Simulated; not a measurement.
Basis sets compared for (MeMg-mu-H)2 (C₂H₈Mg₂). The state is a singlet with charge 0. Geometry B3LYP-D4/def2-SVP. The program on 4 threads of Arm Neoverse V2 on a shared host; times are rough, and most runs start from earlier orbitals.

```xyz
12

Mg   -1.3770   -0.0480   -0.2534
C    -3.4260   -0.1691   -0.6586
H     0.2046    0.4105   -1.1674
Mg    1.3712    0.0842    0.2749
C     3.4269    0.1609    0.6563
H    -0.2113   -0.3661    1.1914
H    -3.7708    0.6596   -1.3021
H    -4.0350   -0.1436    0.2620
H    -3.6809   -1.1066   -1.1852
H     3.6514    0.1457    1.7371
H     3.9555   -0.6990    0.2064
H     3.8916    1.0716    0.2386
```

Binding counts from free atoms (Mg singlet, C triplet, H doublet) in the same basis, without a counterpoise term.

```json
{"level": "PBE-D4/def2-SVP", "functions": "104", "energy (Eh)": "-480.5857", "HOMO (eV)": "-5.57", "LUMO (eV)": "-1.96", "binding per atom (eV)": "3.06", "wall time": "0.96 s"}
{"level": "PBE0-D4/def2-SVP", "functions": "104", "energy (Eh)": "-480.6461", "HOMO (eV)": "-6.76", "LUMO (eV)": "-1.35", "binding per atom (eV)": "3.05", "wall time": "1.1 s"}
```

Task: Estimate the rows for PBE-D4/def2-TZVP (with forces), PBE0-D4/def2-TZVP.

Result: 
| level | functions | energy (Eh) | HOMO (eV) | LUMO (eV) | binding per atom (eV) | wall time |
| --- | --- | --- | --- | --- | --- | --- |
| PBE-D4/def2-TZVP (with forces) | 174 | -480.8232 | -5.60 | -1.96 | 3.06 | 1.8 s |
| PBE0-D4/def2-TZVP | 174 | -480.8805 | -6.76 | -1.33 | 3.04 | 1.8 s |
